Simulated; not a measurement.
Kinetic energies: the exact non-interacting value of the Kohn-Sham orbitals and orbital-free approximations, as 100 (|E| - |E exact|)/|E exact|, negative where the magnitude is too small. Species: F2+ [He] 2s2 2p3; Mc [Rn] 5f14 6d10 7s2 7p3; Yb [Xe] 4f14 6s2. Calculated with a radial shooting solver on a logarithmic mesh with Libxc functionals: non-relativistic Kohn-Sham, exchange-only LDA, spin-polarised, spherical densities, point nucleus. Every spin shell is full or empty, so the densities are truly spherical. Functionals are evaluated on that one density, not self-consistently.

\begin{tabular}{lrrr}
functional & F2+ & Mc & Yb \\ \hline
exact (hartree) & 96.6697 & 43563.9 & 13380.9 \\
Thomas-Fermi & -8.77 & -4.10 & -4.89 \\
von Weizsacker & -23.21 & -68.69 & -62.94 \\
TF + vW/9 & -0.24 & -0.63 & -0.78 \\
APBEK & +0.19 & +0.04 & -0.03 \\
revAPBEK & +0.77 & +0.16 & +0.12 \\
Thakkar & +0.12 & -0.88 & -0.81 \\
PG1 & +35.44 & +10.78 & +13.00 \\
DePristo-Kress & -0.56 & -0.21 & -0.26 \\
Ernzerhof & +1.11 & -0.45 & -0.55 \\
\end{tabular}

Time and hardware: 3 timed runs behind this took 0.12 to 0.53 s of wall time each, on one thread (processor not recorded).
